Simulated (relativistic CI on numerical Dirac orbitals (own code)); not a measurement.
## Line list: Electric-dipole lines, Ac⁶⁵⁺

Computed by Dirac-Coulomb-Breit CI, separate exchange-only KLI orbitals for each configuration, model QED (radiative potential, 1s self-energy scaled to tabulated hydrogen-like ionisation energies), unscaled Slater integrals (own radial code, finite nucleus).

Configuration list (outside the closed core [Ne]): 3s²3p⁶3d⁶, 3s²3p⁵3d⁷, 3s²3p⁴3d⁸, 3s3p⁶3d⁷, 3p⁶3d⁸, 3s3p⁵3d⁸, 3s²3p⁶3d⁵4s, 3s²3p⁶3d⁵4p, 3s²3p⁴3d⁷4s, 3s²3p⁶3d⁵4d, 3s²3p⁵3d⁶4s, 3s²3p⁶3d⁵4f, 3s²3p⁶3d⁴4s², 3s3p⁶3d⁶4s, 3p⁶3d⁷4s, 3s²3p⁶3d⁵5s. Levels of other configurations are missing.

```
λ vac (nm)                Lower                 Upper   A (s⁻¹)  E lower (Ry)  E upper (Ry)
   0.96288   3s²3p⁶3d⁶ ³H4 [18]  3s²3p⁵3d⁷ ³F°4 [165]  6.80e+12        24.483       119.123
   0.96687   3s²3p⁶3d⁶ ³H5 [20]  3s²3p⁵3d⁷ ³F°4 [165]  1.16e+13        24.873       119.123
   0.96711   3s²3p⁶3d⁶ ¹I6 [21]  3s²3p⁵3d⁷ ³G°5 [168]  1.76e+13        25.122       119.348
   0.97411   3s²3p⁶3d⁶ ¹G4 [24]  3s²3p⁵3d⁷ ³D°3 [169]  1.29e+13        25.871       119.419
   0.97668   3s²3p⁶3d⁶ ¹G4 [31]  3s²3p⁵3d⁷ ¹G°4 [189]  1.75e+13        37.910       131.213
   0.97733   3s²3p⁶3d⁶ ³D3 [10]  3s²3p⁵3d⁷ ³D°2 [144]  1.15e+13        13.385       106.626
   0.97745   3s²3p⁶3d⁶ ¹G4 [31]  3s²3p⁵3d⁷ ³F°3 [188]  1.58e+13        37.910       131.139
   0.97845    3s²3p⁶3d⁶ ³H6 [7]  3s²3p⁵3d⁷ ³G°5 [135]  1.69e+13        12.481       105.615
   0.97883    3s²3p⁶3d⁶ ³G5 [8]  3s²3p⁵3d⁷ ³G°5 [135]  7.10e+12        12.517       105.615
   0.98144    3s²3p⁶3d⁶ ⁵D3 [4]  3s²3p⁵3d⁷ ³F°4 [132]  6.28e+12        11.780       104.630
   0.98168    3s²3p⁶3d⁶ ⁵D4 [5]  3s²3p⁵3d⁷ ³F°4 [132]  7.74e+12        11.803       104.630
   0.98204   3s²3p⁶3d⁶ ¹G4 [12]  3s²3p⁵3d⁷ ³F°3 [148]  1.59e+13        14.730       107.523
   0.98511   3s²3p⁶3d⁶ ³H4 [18]  3s²3p⁵3d⁷ ³H°4 [162]  5.70e+12        24.483       116.987
   0.98929    3s²3p⁶3d⁶ ³G5 [8]  3s²3p⁵3d⁷ ³F°4 [132]  6.69e+12        12.517       104.630
   0.99402   3s²3p⁶3d⁶ ³F4 [27]  3s²3p⁵3d⁷ ³G°5 [168]  6.18e+12        27.673       119.348
   0.99449   3s²3p⁶3d⁶ ¹I6 [21]  3s²3p⁵3d⁷ ³I°6 [160]  8.88e+12        25.122       116.754
    1.0855  3s²3p⁵3d⁷ ⁵G°6 [34]    3s3p⁶3d⁷ ⁵F5 [175]  1.49e+13        42.271       126.221
    1.0863  3s²3p⁵3d⁷ ³F°4 [39]    3s3p⁶3d⁷ ³D3 [184]  1.42e+13        44.812       128.699
    1.0865  3s²3p⁵3d⁷ ³H°6 [48]    3s3p⁶3d⁷ ⁵F5 [194]  1.24e+13        55.108       138.982
    1.0882  3s²3p⁵3d⁷ ⁵G°5 [47]    3s3p⁶3d⁷ ⁵F4 [193]  1.33e+13        54.677       138.419
    1.0940  3s²3p⁵3d⁷ ³I°7 [54]    3s3p⁶3d⁷ ³H6 [198]  8.86e+12        56.437       139.736
    1.0985  3s²3p⁵3d⁷ ³G°5 [35]    3s3p⁶3d⁷ ⁵F5 [175]  6.45e+12        43.265       126.221
    1.8898    3s²3p⁶3d⁶ ³P2 [2]   3s²3p⁵3d⁷ ³P°1 [45]  2.77e+12         0.790        49.010
    1.8983    3s²3p⁶3d⁶ ⁵D4 [5]   3s²3p⁵3d⁷ ³F°3 [69]  2.16e+12        11.803        59.808
    1.9055    3s²3p⁶3d⁶ ⁵D3 [4]   3s²3p⁵3d⁷ ⁵D°2 [68]  2.16e+12        11.780        59.603
    1.9088    3s²3p⁶3d⁶ ³F4 [1]   3s²3p⁵3d⁷ ³D°3 [43]  4.11e+12         0.000        47.741
    1.9099    3s²3p⁶3d⁶ ⁵D4 [5]   3s²3p⁵3d⁷ ³G°3 [67]  1.72e+12        11.803        59.516
    1.9126    3s²3p⁶3d⁶ ³G5 [8]   3s²3p⁵3d⁷ ³F°4 [71]  3.62e+12        12.517        60.164
    1.9158    3s²3p⁶3d⁶ ³H6 [7]   3s²3p⁵3d⁷ ³G°5 [70]  3.53e+12        12.481        60.048
    1.9299   3s²3p⁶3d⁶ ³H4 [18]   3s²3p⁵3d⁷ ³G°3 [94]  2.66e+12        24.483        71.701
    1.9484   3s²3p⁶3d⁶ ³F3 [15]   3s²3p⁵3d⁷ ³D°2 [80]  2.57e+12        14.930        61.699
    1.9511   3s²3p⁶3d⁶ ¹I6 [21]   3s²3p⁵3d⁷ ¹H°5 [95]  3.31e+12        25.122        71.827
    1.9541   3s²3p⁶3d⁶ ³F4 [27]  3s²3p⁵3d⁷ ³D°3 [101]  3.05e+12        27.673        74.308
    1.9564   3s²3p⁶3d⁶ ¹G4 [12]   3s²3p⁵3d⁷ ³F°3 [78]  2.22e+12        14.730        61.308
    1.9577    3s²3p⁶3d⁶ ³F4 [1]   3s²3p⁵3d⁷ ³F°4 [41]  3.28e+12         0.000        46.548
    1.9578   3s²3p⁶3d⁶ ³H5 [20]   3s²3p⁵3d⁷ ³G°4 [93]  2.59e+12        24.873        71.419
    1.9799   3s²3p⁶3d⁶ ¹G4 [12]   3s²3p⁵3d⁷ ¹G°4 [74]  1.66e+12        14.730        60.757
    1.9866  3s²3p⁵3d⁷ ³F°4 [41]   3s²3p⁴3d⁸ ³F4 [115]  3.79e+12        46.548        92.419
    1.9875    3s²3p⁶3d⁶ ³P2 [2]   3s²3p⁵3d⁷ ³D°3 [42]  1.06e+12         0.790        46.640
    1.9981    3s²3p⁶3d⁶ ⁵D3 [4]   3s²3p⁵3d⁷ ⁵D°3 [58]  2.09e+12        11.780        57.387
    2.0078    3s²3p⁶3d⁶ ³H6 [7]   3s²3p⁵3d⁷ ³H°6 [62]  2.06e+12        12.481        57.868
    2.0127    3s²3p⁶3d⁶ ⁵D4 [5]   3s²3p⁵3d⁷ ³F°4 [56]  1.37e+12        11.803        57.078
    2.0165    3s²3p⁶3d⁶ ³P2 [2]   3s²3p⁵3d⁷ ³P°2 [40]  1.84e+12         0.790        45.981
    2.0414    3s²3p⁶3d⁶ ³G5 [8]   3s²3p⁵3d⁷ ³H°5 [57]  9.94e+11        12.517        57.157
    2.1063    3s²3p⁶3d⁶ ³F4 [1]   3s²3p⁵3d⁷ ³G°5 [35]  5.78e+11         0.000        43.265
```

Terms are leading LS components. Brackets give the number of a level in order of energy, since labels repeat. The list gives strong lines, with weight on those to low levels, without lines whose two gauges differ by over a factor of 2.5, among the lowest 200 of 2582 levels, so that lines to higher ones, which can be the strongest, are missing. Levels whose partners in the same complex of configurations lie outside the list can be far off, and so can their lines. Rates are taken at the computed energies, electric ones in the length gauge.

At this charge energies of transitions that change n are usually good to better than 1 %, and those within a shell (Δn = 0) to a few per cent.

LS names give the leading component of a level, which can be under half, so a name can repeat, a term be missing and a line seem to break the LS rules.

Timing: the run behind this took 1.4 s of wall time on one thread (processor not recorded).
